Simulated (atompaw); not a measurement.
# Pseudopotential generation for Rn: PAW (atompaw), LDA (PW92), scalar-relativistic.

atompaw 4.2.0.5 input, output lines left out:

```
Rn 86
LDA-PW scalarrelativistic loggrid 2001 logderivrange -4 5 226
6 6 5 4 0 0
0 0 0
c
c
c
c
c
v
c
c
c
c
v
c
c
c
c
2
1.65 1.55 1.60 1.00
y
0.1
n
y
-0.15
n
y
0.1
y
1.15
n
custom polynom2 7 10 vanderbiltortho sinc
bessel
1.65
1.65
1.65
1.65
1.60
1.65
```

All-electron outer shells of the reference configuration (LDA (PW92), scalar-relativistic, ld1.x):

| shell | level (eV) | outermost node (bohr) | outermost maximum (bohr) |
| --- | --- | --- | --- |
| 5p | -127.86 | 0.45 | 0.81 |
| 5d | -46.40 | 0.48 | 0.94 |
| 6s | -22.17 | 0.90 | 1.64 |
| 6p | -7.89 | 1.04 | 2.06 |

Calculated quality:

- Cutoffs needed: 25 Ry and 60 Ry (the cutoffs (Ry, on a coarse ladder) from which the occupation-weighted sum of valence levels, in a spherical-Bessel basis at the reference potential, stays within 10 and 1 mRy of its value at 400 Ry)
- Ghost test: ghost states, extra bound levels that the all-electron valence spectrum of the same l lacks: d at -42.4 eV, p at -29.7 eV; a true bound ghost makes a file unfit for plane-wave use (spherical-Bessel basis up to 400 Ry, 20 bohr box)
- Lowest eigenvalue of the overlap operator: 0.24 (s channel)
- Overlap eigenvalues printed by atompaw (projector basis): 0.63, 2.03, 21.8, 82.8, 573, 8.9e+03
- Share of each valence orbital outside the PAW sphere: 6s 61 %, 6p 85 %

Generation and tests took about 21 s on one core of a shared server CPU.
